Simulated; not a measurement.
Reactions of `[OH][InH][CH2][SiH3]`.

Calculated with an electronic-structure code (gas phase, PBE0-D4/def2-TZVP geometries, no zero-point term in ΔE). CCSD(T)/CBS adds triple-zeta CCSD(T) − MP2 to the extrapolated MP2 energy (def2 sets, frozen cores). This one scheme is used for every species. DFT in def2-TZVPP. No spin–orbit coupling; open shells (•) take unrestricted orbitals. def2 core potentials past Kr. For In, Se outer-core shells are correlated without core-valence functions, which leaves a few kJ/mol of doubt a bond. Scalar relativity is left out up to krypton. Each species was taken in one conformer, which may not be the lowest.

```
                                                                   reaction  PBE0-D4 (eV)  CCSD/CBS(def2) (eV)  CCSD(T)/CBS(def2) (eV)
               `[OH][InH][CH2][SiH3]` + CH₄ → `[CH3][InH][CH2][SiH3]` + H₂O          0.65                 0.68                    0.69
                     `[OH][InH][CH2][SiH3]` → `[CH2][SiH3]`• + `[OH][InH]`•          2.73                 2.87                    2.99
                    `[OH][InH][CH2][SiH3]` + H₂ → `[SiH3][CH2][InH2]` + H₂O          0.15                 0.22                    0.29
`[OH][InH][CH2][SiH3]` + `CN[SiH2]O` → `O[SiH2]N[SiH3]` + `C[CH2][InH][OH]`         -0.67                -0.75                   -0.73
   `[OH][InH][CH2][SiH3]` + `C#C[SiH3]` → `C#C[SiH2]C[SiH3]` + `[OH][InH2]`         -0.19                -0.09                   -0.08
             `[OH][InH][CH2][SiH3]` + `C#CO` → `OC#CC[SiH3]` + `[OH][InH2]`          0.14                 0.29                    0.32
                 `[OH][InH][CH2][SiH3]` + H₂S → `[OH][InH][SH]` + `C[SiH3]`         -1.09                -1.03                   -1.02
                     `[OH][InH][CH2][SiH3]` + H₂ → `[OH][InH2]` + `C[SiH3]`         -0.33                -0.27                   -0.21
    `[OH][InH][CH2][SiH3]` + `CC[SeH]` → `C[CH2][InH][OH]` + `[SiH3]C[SeH]`          0.29                 0.31                    0.31
 `[OH][InH][CH2][SiH3]` + `CC(C)(C)S` → `[OH][InH][SH]` + `CC(C)(C)C[SiH3]`         -1.01                -0.97                   -0.95
```

Largest T1 diagnostic: 0.021, for `[OH][InH]`•.

Wall times of runs on species here (2 to 20 atoms): PBE0-D4/def2-TZVPP single point (23 runs), 0.05 to 4.9 s each on 2 to 4 threads, plus one NVIDIA H100 GPU for one of the runs; PBE0-D4/def2-TZVP relaxation (23 runs), 0.15 to 96 s each on 2 to 4 threads, plus one NVIDIA H100 GPU for one of the runs; CCSD(T)/def2-TZVPP single point (23 runs), 0.1 s to 5.7 min each on 2 to 4 threads, plus one NVIDIA H100 GPU for 2 of the runs; PBE0-D4/def2-TZVP vibrational analysis (18 runs), 0.15 s to 5.1 min each on 2 to 4 threads. They ran on various AMD EPYC, Arm Neoverse and Intel Xeon processors (where recorded). Some hosts and some GPUs were shared, so the times are rough. The program was a development build.
